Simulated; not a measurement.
`C#C[BH][ZnH]` + `C=N` → `C#CBN=C` + `[ZnH2]` at 298.15 K and 1 bar (cleavage of the B–Zn bond).

Isolated molecules relaxed with PBE0-D4/def2-TZVP; ΔE leaves out vibrations. CCSD(T)/CBS adds triple-zeta CCSD(T) − MP2 to the extrapolated MP2 energy (def2 sets, frozen cores). This one scheme is used for every species. Scalar relativity is left out up to krypton. Each species was taken in one conformer, which may not be the lowest.

```tsv
species	CCSD(T)/CBS energy (Eh)	H − E (kJ/mol)	S (J/(mol·K))
`C#C[BH][ZnH]`	-1880.97729	113.8	315.9
`C=N`	-94.52360	115.3	227.0
`C#CBN=C`	-196.00015	182.6	311.5
`[ZnH2]`	-1779.54550	39.9	200.9
```

H − E and S are ideal-gas, rigid-rotor, harmonic terms from PBE0-D4/def2-TZVP, for one conformer and one mirror image of each species. 1 Eh = 2625.50 kJ/mol, R = 8.31446 J/(mol·K).

By hand: ΔE, ΔH, ΔS and ΔG.

ΔE = (-196.00015) + (-1779.54550) − (-1880.97729) − (-94.52360) = -0.04476 Eh = -117.5 kJ/mol. Δ(H − E) = 182.6 + 39.9 − 113.8 − 115.3 = -6.6, so ΔH = -124.1 kJ/mol. ΔS = 311.5 + 200.9 − 315.9 − 227.0 = -30.5 J/(mol·K). ΔG = -124.1 − 298.15 × (-30.5)/1000 = -115.0 kJ/mol.

By hand: the equilibrium constant, and the temperature at which ΔG would vanish if ΔH and ΔS stayed fixed.

log₁₀ K = −ΔG/(RT ln 10) = 20.1. ΔG = 0 at ΔH/ΔS = 4069 K, far beyond where these terms or the molecules hold.

ΔH outweighs TΔS. A doubt of 5 kJ/mol in ΔE shifts log₁₀ K by 0.9 here. Other conformers and mirror images would add mixing entropy, several J/(mol·K) or more a flexible species. These are equilibria of isolated gas molecules and say nothing of rates. Largest T1 diagnostic: 0.016 (customary marks: 0.02 for closed shells, 0.045 for open ones).

Wall times of runs on species here (3 to 9 atoms): PBE0-D4/def2-TZVP relaxation (4 runs), 3.4 to 66 s each; PBE0-D4/def2-TZVP vibrational analysis (4 runs), 9 s to 3.9 min each. They ran on 2 threads of Arm Neoverse V2 or Intel Xeon at 2.7 GHz (where recorded). Some hosts were shared, and the program was a development build.
